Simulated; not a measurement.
BH₅O₂SSi (`OB(S)O[SiH3]`). The species carries charge 0 and has multiplicity 1.

```xyz
10

O     2.089   -0.109   -1.282
B     1.130   -0.121   -0.320
S     1.616   -0.476    1.415
O    -0.139    0.135   -0.711
Si   -1.670    0.278   -0.147
H     2.974   -0.295   -0.963
H     0.389   -0.377    1.949
H    -2.158    1.645   -0.445
H    -2.520   -0.731   -0.822
H    -1.711    0.052    1.325
```

Question: What are the harmonic wavenumbers in cm⁻¹ at PBE0-D4/def2-TZVP (finite differences of forces, unscaled)? (An estimate is asked.)

Answer: Computed: 28, 77, 126, 274, 305, 390, 515, 544, 576, 728, 728, 815, 866, 949, 956, 981, 1068, 1262, 1462, 2205, 2249, 2252, 2718, 3910.

Question: Is this a minimum?

Answer: Yes, all 24 modes are real.

Question: Give the ideal-gas thermochemistry at 298.15 K and 1 bar (rigid rotor, harmonic oscillator; point group Cs, symmetry number 1).

Answer: Zero-point energy 155.4 kJ/mol; H(298) − E = 177.5 kJ/mol; entropy 366.3 J/(mol·K), of which translation 167.2, rotation 115.7, vibration 83.3; G(298) − E = 68.3 kJ/mol. Modes under 100 cm⁻¹ are hindered rotations or soft bends, so the harmonic entropy is rough.

Question: And at 400, 500, 600, 800 and 1000 K?

Answer: 
```json
{"T (K)": "400", "H − E (kJ/mol)": "190.0", "S (J/mol/K)": "402.2", "G − E (kJ/mol)": "29.1"}
{"T (K)": "500", "H − E (kJ/mol)": "204.1", "S (J/mol/K)": "433.6", "G − E (kJ/mol)": "-12.7"}
{"T (K)": "600", "H − E (kJ/mol)": "219.6", "S (J/mol/K)": "461.8", "G − E (kJ/mol)": "-57.5"}
{"T (K)": "800", "H − E (kJ/mol)": "253.7", "S (J/mol/K)": "510.8", "G − E (kJ/mol)": "-154.9"}
{"T (K)": "1000", "H − E (kJ/mol)": "290.9", "S (J/mol/K)": "552.2", "G − E (kJ/mol)": "-261.3"}
```

Wall times of runs on this molecule (10 atoms): PBE0-D4/def2-TZVP relaxation, 21 s; PBE0-D4/def2-TZVP vibrational analysis, 46 s. They ran on 4 threads of AMD EPYC 9R45. The hosts were shared, and the program was a development build.
